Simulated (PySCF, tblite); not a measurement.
Isomers of C8H16N2, one GFN2-xTB conformer each. Single-point energies are computed at PBE0/pcSseg-1 (PySCF, gas phase, no added dispersion term), electronic only.

Question: Rank them by PBE0/pcSseg-1 energy, lowest first (kcal/mol).
A. `[CH2:1]=[CH:2][CH2:3][N:4]([CH3:5])[N:6]1[CH2:7][CH2:8][CH2:9][CH2:10]1` with C1–C2–C3–N4 136°, C2–C3–N4–C5 -70°, C3–N4–N6–C7 162°, N4–N6–C7–C8 158°, N6–C7–C8–C9 -44°, C7–C8–C9–C10 34°, C8–C9–C10–N6 -13°
B. `[CH2:1]=[CH:2][N:3]1[CH2:4][CH2:5][CH2:6][N:7]1[CH2:8][CH2:9][CH3:10]` with C1–C2–N3–C4 25°, C6–N7–C8–C9 84°, N7–C8–C9–C10 174°, C2–N3–C4–C5 143°, N3–C4–C5–C6 -19°, C4–C5–C6–N7 33°, C5–C6–N7–C8 87°
C. `[CH2:1]=[CH:2][CH2:3][N:4]([N:5]=[CH2:6])[C:7]([CH3:8])([CH3:9])[CH3:10]` with C1–C2–C3–N4 -3°, C2–C3–N4–N5 85°, C3–N4–N5–C6 -10°
D. `[CH2:1]=[CH:2][N:3]([CH3:4])[N:5]1[CH2:6][CH2:7][CH2:8][CH2:9][CH2:10]1` with C1–C2–N3–C4 -11°, C2–N3–N5–C6 92°, N3–N5–C6–C7 -165°, N5–C6–C7–C8 -58°, C6–C7–C8–C9 55°, C7–C8–C9–C10 -56°
E. `[CH3:1][CH:2]([CH3:3])[NH:4][N:5]=[C:6]1[CH2:7][CH2:8][CH2:9][CH2:10]1` with C1–C2–N4–N5 55°, C2–N4–N5–C6 158°, N5–C6–C7–C8 175°, C6–C7–C8–C9 28°, C7–C8–C9–C10 -39°, C8–C9–C10–C6 35°
F. `[CH3:1][CH2:2]/[CH:3]=[N:4]\[N:5]([CH3:6])[CH:7]1[CH2:8][CH2:9][CH2:10]1` with C1–C2–C3–N4 -166°, C3–N4–N5–C6 16°, N4–N5–C7–C8 35°, N5–C7–C8–C9 -135°, C7–C8–C9–C10 14°, C8–C9–C10–C7 -14°, N5–C7–C10–C9 134°

Answer: E (0.0), D (17.4), B (21.5), C (32.4), F (34.8), A (36.3).

As drawn, the lowest has a C=N bond and an N–H bond, which the highest lacks; the highest has a C=C bond outside aromatic rings, which the lowest lacks. Neighbours under 2.5 kcal/mol apart (C=CCN(N=C)C(C)(C)C and CC/C=N\N(C)C1CCC1; CC/C=N\N(C)C1CCC1 and C=CCN(C)N1CCCC1) can change places with a better method, another conformer or zero-point energy. GFN2-xTB itself gives, in the same order: 0.0, 10.7, 14.1, 32.4, 21.8, 29.1. Both levels put the same isomer lowest; measured from each level's own lowest isomer, the values differ by up to 13.0 kcal/mol (CC/C=N\N(C)C1CCC1: 21.8 against 34.8).

Question: Which frontier levels, dipoles and rotational constants go with these structures?

Answer: 
```tsv
SMILES	HOMO (eV, PBE0/pcSseg-1)	LUMO (eV)	dipole (D)	A, B, C (MHz)
CC(C)NN=C1CCCC1	-5.82	0.57	1.75	3188, 619.8, 594.6
C=CN(C)N1CCCCC1	-5.62	1.19	2.06	2828, 781.9, 741.7
C=CN1CCCN1CCC	-5.42	1.20	2.37	2140, 803.6, 650.2
C=CCN(N=C)C(C)(C)C	-5.86	0.37	1.75	1744, 1118, 909.9
CC/C=N\N(C)C1CCC1	-5.69	0.64	1.94	2920, 640.4, 588.1
C=CCN(C)N1CCCC1	-5.24	0.37	0.71	3411, 680.9, 601.6
```

Question: What happens when harmonic zero-point energies from GFN2-xTB frequencies are added?

Answer: 
| SMILES | ZPE (kcal/mol) | electronic (kcal/mol) | with ZPE (kcal/mol) |
| --- | --- | --- | --- |
| CC(C)NN=C1CCCC1 | 144.8 | 0.0 | 0.0 |
| C=CN(C)N1CCCCC1 | 144.7 | 17.4 | 17.2 |
| C=CN1CCCN1CCC | 144.3 | 21.5 | 21.0 |
| C=CCN(N=C)C(C)(C)C | 141.8 | 32.4 | 29.3 |
| CC/C=N\N(C)C1CCC1 | 144.0 | 34.8 | 34.0 |
| C=CCN(C)N1CCCC1 | 144.1 | 36.3 | 35.6 |

The zero-point energies span 3.0 kcal/mol. The order is unchanged.

Wall time of the runs with 26 atoms in the input, where recorded: PBE0/pcSseg-1 NMR shielding in PySCF (6 runs), 47 s to 3.8 min each. They ran on one thread of Arm Neoverse V1 or Arm Neoverse V2 (where recorded). Each time covers all that its run computed. Some hosts were shared, so the times are rough.
